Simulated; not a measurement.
All-electron atom: Hg LXXIV in [He] 2s2 2p2 3p1 (not the ground configuration).

Method: scalar-relativistic Kohn-Sham, revPBE, spin-polarised, spherical densities, point nucleus; open shells are filled with parallel spins first (spin-orbit coupling, left out, can overturn this in heavy ions); computed with a radial shooting solver on a logarithmic mesh with Libxc functionals.

Energy parts (hartree):
| part | energy |
|---|---|
| total | -10589.6295 |
| kinetic | 12613.8514 |
| electron-nucleus | -23533.6321 |
| Hartree | 435.7366 |
| exchange-correlation | -105.5855 |

Orbitals (lengths in bohr, moments of r in powers of bohr; <r^-3> diverges for s and p1/2):
| orbital | occ. | eigenvalue (hartree) | <r^2> | <r^-3> |
|---|---|---|---|---|
| 1s up | 1 | -3368.567 | 0.0003785 | - |
| 1s down | 1 | -3366.864 | 0.0003780 | - |
| 2s up | 1 | -816.5740 | 0.005425 | - |
| 2s down | 1 | -813.5056 | 0.005439 | - |
| 2p up | 2 | -746.9241 | 0.004483 | 29120 |
| 2p down | 0 | -743.3463 | 0.004500 | 29030 |
| 3p up | 1 | -323.4638 | 0.02840 | 8708 |
| 3p down | 0 | -321.6403 | 0.02847 | 8708 |

The highest occupied level is 3p up at -8801.9 eV. The configuration is held as typed, so some empty levels lie below it. Spin moment in Bohr magnetons: 3.

The run behind this took 0.16 s of wall time on one thread (processor not recorded).
